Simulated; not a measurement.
Polarisabilities and homonuclear dispersion coefficients (atomic units). Code: a radial shooting solver on a logarithmic mesh with Libxc functionals. Model: scalar-relativistic Kohn-Sham, LB94 model potential, spin-polarised, spherical densities, finite nucleus; open shells are filled with parallel spins first (spin-orbit coupling, left out, can overturn this in heavy ions); Fermi nuclear charge, rms radius of each element as measured or else 0.836 A^(1/3) + 0.57 fm. Response by self-consistent Sternheimer equations with the Hartree and adiabatic LDA kernel, the relativistic mass of each level held fixed and spin-orbit coupling left out. For heavy and open-shell atoms this level of theory can miss by tens of per cent. "Uncoupled" leaves out the induced potential. Quadrupole and octupole values are given only where no p, d or f shell is open.

species      configuration  alpha1 (bohr^3)  alpha1, uncoupled     C6  recommended alpha1
Pr2+              [Xe] 4f3            11.52              24.15  67.66                   -
Nb+               [Kr] 4d4            23.16              32.88  148.1                   -
Sb+      [Kr] 4d10 5s2 5p2            23.02              37.15  182.9                   -
Gd+       [Xe] 4f7 5d1 6s1            53.01              77.98  452.5                   -
Nd            [Xe] 4f4 6s2            149.9              275.8   2257          208 +/- 20
As2+     [Ar] 3d10 4s2 4p1            9.112              14.74  38.32                   -
Md+          [Rn] 5f13 7s1            34.44              56.75  276.5                   -

Recommended values: Schwerdtfeger and Nagle, table of static dipole polarisabilities (2023 update), measured or computed.

Time and hardware: 7 timed runs behind this took 0.98 to 2.9 s of wall time each (median 1.8 s), on one thread (processor not recorded).
